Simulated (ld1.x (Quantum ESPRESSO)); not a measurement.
## americium (Am): one change to a TM semilocal potential, before and after

```json
{"Element": "Am (Z = 95)", "Generator": "ld1.x (Quantum ESPRESSO) 7.5", "Type": "norm-conserving Troullier–Martins (semilocal form)", "Functional": "PBE", "Relativity": "scalar-relativistic", "Frozen core": "[Xe] 4f14 5d10 6s2", "Valence charge": "15", "Reference configuration": "5f7 6p6 6d0.5 7s1.5 7p0", "Partial waves": "7s (bound): rc 3.10 bohr; 6p (bound): rc 2.45 bohr; 5f (bound): rc 1.25 bohr; 6d (bound): rc 3.75 bohr", "Local potential": "the d channel", "Core correction": "none"}
```

Change: all radii scaled by about 1.13 (s 3.50, p 2.76, d 4.22, f 1.40 bohr).

Cutoffs: the cutoffs (Ry, on a coarse ladder) from which the occupation-weighted sum of valence levels, in a spherical-Bessel basis at the reference potential, stays within 10 and 1 mRy of its value at 400 Ry; they do not see the model core or the augmentation charge, which bear on the density cutoff. Errors are all-electron minus pseudo energies relative to the spin-unpolarised reference configuration.

Task: How do hardness, ghosts and transferability respond?

Result: The potential gets softer (140 Ry and 160 Ry → 120 Ry and 140 Ry); of the 6 tests that both files solve, the error grows in 3 and shrinks in 3 by more than 15 % and 0.3 meV (median size 8.9 → 6.6 meV); neither file shows a bound ghost at the reference potential, the only one tested. A larger radius leaves more room for a smooth pseudo-wave, so fewer plane waves are needed. A semilocal file is local in each channel, so a ghost entry of none says nothing of the separable form that plane-wave codes build from it.

| quantity | base | changed |
| --- | --- | --- |
| cutoff, loose | 140 Ry | 120 Ry |
| cutoff, tight | 160 Ry | 140 Ry |
| loose cutoff by channel (10 mRy a level) | s 6 Ry, p 10 Ry, f 120 Ry, d 8 Ry | s 6 Ry, p 10 Ry, f 110 Ry, d 8 Ry |
| bound ghosts | none | none |
| tests counted (converged, no solver errors) | 6 of 7 | 6 of 7 |
| error for 5f7 6p6 6d0 7s2 7p0, meV [ΔE -1.36 eV] | +0.7 | +1.5 |
| error for 5f7 6p6 6d0 7s1 7p0, meV [ΔE 5.04 eV] | -2.5 | -1.0 |
| error for 5f7 6p6 6d0 7s0 7p0, meV [ΔE 16.91 eV] | -15 | -12 |
| error for 5f7 6p6 6d0 7s1.5 7p0, meV [ΔE 1.20 eV] | -0.3 | +0.7 |
| error for 5f6 6p6 6d0 7s0 7p0, meV [ΔE 39.60 eV] | +183 | +239 |
| error for 5f6 6p6 6d1 7s1 7p0, meV [ΔE 8.33 eV] | +41 | +28 |

Base: Tests not counted: 5f7 6p6 6d0 7s1 7p1 (an occupied level unbound or not found, printed error -8.0 eV). ld1.x printed “convergence not achieved” for 1 of the counted tests; its residual had stalled under 1e-8, short of the target of 1e-14. Changed file: Tests not counted: 5f7 6p6 6d0 7s1 7p1 (an occupied level unbound or not found, printed error -12.8 eV). ld1.x printed “convergence not achieved” for 4 of the counted tests; their residual had stalled under 1e-8, short of the target of 1e-14.

Cost: of two timed runs behind this, the shorter took 5.3 s of wall time and the longer 7.9 s, on one thread (processor not recorded).
